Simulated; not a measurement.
C9H8SSe, SMILES Cc1ccsc1-c1ccc[se]1. Atoms are numbered in the order given.

```xyz
19

C     -1.7248    -1.5045    -1.1769
C     -1.8745    -0.1438    -0.5755
C     -3.1103     0.5672    -0.5738
C     -3.0356     1.7942     0.0253
S     -1.4557     2.1150     0.6034
C     -0.8603     0.5796     0.0395
C      0.5324     0.2531     0.2611
C      1.4777     1.0416     0.8838
C      2.7825     0.4882     0.9765
C      2.9177    -0.7576     0.4311
Se     1.3220    -1.3649    -0.2820
H     -2.6793    -1.8471    -1.5992
H     -1.4056    -2.2510    -0.4306
H     -0.9798    -1.5150    -1.9900
H     -4.0268     0.1667    -1.0102
H     -3.8275     2.5297     0.1584
H      1.2307     2.0299     1.2786
H      3.6139     1.0170     1.4471
H      3.8172    -1.3703     0.3868
```
Charge 0, spin multiplicity 1.

Geometry optimised at PBE0-D3(BJ)/def2-SVP. The structure was generated by enumeration, and PubChem lists no compound with its InChIKey, so it may never have been made. The values are those of a single conformer.

Two levels are set side by side: PBE-D3(BJ)/def2-SVP and PBE0-D3(BJ)/def2-SVP. Each level has its own optimised geometry; the coordinates shown are those of the second. Differences are taken from unrounded values.

```json
[
 {"quantity": "mean bond length (Å)", "PBE0-D3(BJ)": "1.362", "PBE-D3(BJ)": "1.372", "PBE-D3(BJ) minus PBE0-D3(BJ)": "0.010"},
 {"quantity": "bond C1–C2 (Å)", "PBE0-D3(BJ)": "1.495", "PBE-D3(BJ)": "1.502", "PBE-D3(BJ) minus PBE0-D3(BJ)": "0.006"},
 {"quantity": "bond C2–C3 (Å)", "PBE0-D3(BJ)": "1.426", "PBE-D3(BJ)": "1.431", "PBE-D3(BJ) minus PBE0-D3(BJ)": "0.005"},
 {"quantity": "bond C2–C6 (Å)", "PBE0-D3(BJ)": "1.389", "PBE-D3(BJ)": "1.404", "PBE-D3(BJ) minus PBE0-D3(BJ)": "0.015"},
 {"quantity": "bond C3–C4 (Å)", "PBE0-D3(BJ)": "1.368", "PBE-D3(BJ)": "1.380", "PBE-D3(BJ) minus PBE0-D3(BJ)": "0.012"},
 {"quantity": "bond C4–S5 (Å)", "PBE0-D3(BJ)": "1.713", "PBE-D3(BJ)": "1.728", "PBE-D3(BJ) minus PBE0-D3(BJ)": "0.015"},
 {"quantity": "bond S5–C6 (Å)", "PBE0-D3(BJ)": "1.741", "PBE-D3(BJ)": "1.759", "PBE-D3(BJ) minus PBE0-D3(BJ)": "0.019"},
 {"quantity": "bond C6–C7 (Å)", "PBE0-D3(BJ)": "1.448", "PBE-D3(BJ)": "1.448", "PBE-D3(BJ) minus PBE0-D3(BJ)": "0.000"},
 {"quantity": "bond C7–C8 (Å)", "PBE0-D3(BJ)": "1.379", "PBE-D3(BJ)": "1.393", "PBE-D3(BJ) minus PBE0-D3(BJ)": "0.014"},
 {"quantity": "bond C7–Se11 (Å)", "PBE0-D3(BJ)": "1.881", "PBE-D3(BJ)": "1.904", "PBE-D3(BJ) minus PBE0-D3(BJ)": "0.023"},
 {"quantity": "bond C8–C9 (Å)", "PBE0-D3(BJ)": "1.420", "PBE-D3(BJ)": "1.425", "PBE-D3(BJ) minus PBE0-D3(BJ)": "0.004"},
 {"quantity": "bond C9–C10 (Å)", "PBE0-D3(BJ)": "1.367", "PBE-D3(BJ)": "1.379", "PBE-D3(BJ) minus PBE0-D3(BJ)": "0.012"},
 {"quantity": "bond C10–Se11 (Å)", "PBE0-D3(BJ)": "1.850", "PBE-D3(BJ)": "1.868", "PBE-D3(BJ) minus PBE0-D3(BJ)": "0.018"},
 {"quantity": "bond C1–H12 (Å)", "PBE0-D3(BJ)": "1.099", "PBE-D3(BJ)": "1.107", "PBE-D3(BJ) minus PBE0-D3(BJ)": "0.008"},
 {"quantity": "bond C1–H13 (Å)", "PBE0-D3(BJ)": "1.103", "PBE-D3(BJ)": "1.112", "PBE-D3(BJ) minus PBE0-D3(BJ)": "0.009"},
 {"quantity": "bond C1–H14 (Å)", "PBE0-D3(BJ)": "1.103", "PBE-D3(BJ)": "1.112", "PBE-D3(BJ) minus PBE0-D3(BJ)": "0.009"},
 {"quantity": "bond C3–H15 (Å)", "PBE0-D3(BJ)": "1.091", "PBE-D3(BJ)": "1.099", "PBE-D3(BJ) minus PBE0-D3(BJ)": "0.008"}
]
```

GGA bonds tend to be longer and softer than those of functionals with exact exchange. Differences between two approximate levels are no errors against the true value.
